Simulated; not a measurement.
A geometry optimisation was started from the structure below. C2H9NSi2, drawn as C[SiH2]NC=[SiH2].

```xyz
14

Si    -1.1518    -0.6861     0.0163
N      0.4085     0.1920     0.0003
C      1.6392    -0.5164     0.1543
Si     3.1021     0.2950     0.1408
C     -2.5533     0.5262    -0.2073
H     -1.3078    -1.3829     1.3015
H     -1.1728    -1.6661    -1.0795
H      0.3964     1.2293    -0.1237
H      1.6402    -1.5914     0.2823
H      3.1328     1.7551    -0.0312
H      4.3578    -0.4529     0.3009
H     -2.5371     1.2658     0.6193
H     -3.5189    -0.0197    -0.1972
H     -2.4353     1.0521    -1.1769
```
Charge 0, spin multiplicity 1.

The numbers are results of PBE0/def2-TZVP, restricted as run, not measurements.

After 11 energy evaluations the energy has fallen by 7.86 kcal/mol and the intended bonds are there. The end point (Cs): saddle of order 2, 199i, 47i cm⁻¹. The lowest imaginary mode moves mainly H11, H10. The symmetry of the start probably held the run here.
Displaced along the imaginary mode, the structure relaxes by a further 0.88 kcal/mol and now the bonds are those of the previous point (now against before: another conformation, Si–C–N–Si torsions 155° against 180°). The end point (C1): minimum.

Final geometry:
```xyz
14

Si    -1.1366    -0.6991    -0.1685
N      0.3653     0.1870    -0.0654
C      1.5614    -0.3231     0.3505
Si     3.2137     0.1717    -0.0108
C     -2.5532     0.5046    -0.0694
H     -1.1160    -1.6601     0.9646
H     -1.2261    -1.4793    -1.4354
H      0.4146     1.1103    -0.4722
H      1.4635    -1.2927     0.8416
H      3.3782     1.6091    -0.3596
H      4.1746    -0.3302     0.9997
H     -2.5407     1.0551     0.8734
H     -3.5043    -0.0288    -0.1427
H     -2.5177     1.2248    -0.8910
```

Another start of this set ends 27.9 kcal/mol lower at this level (CC[Si@H]1N[SiH2]1; C1). Bonds are judged by distance (1.2 times the sum of covalent radii, 1.32 for bridging hydrogen, 1.5 where pieces are held stiffly; atoms across a flat four-ring of two O, N, S or halogen bridges, and doubly bridged s-block atoms, are not joined).
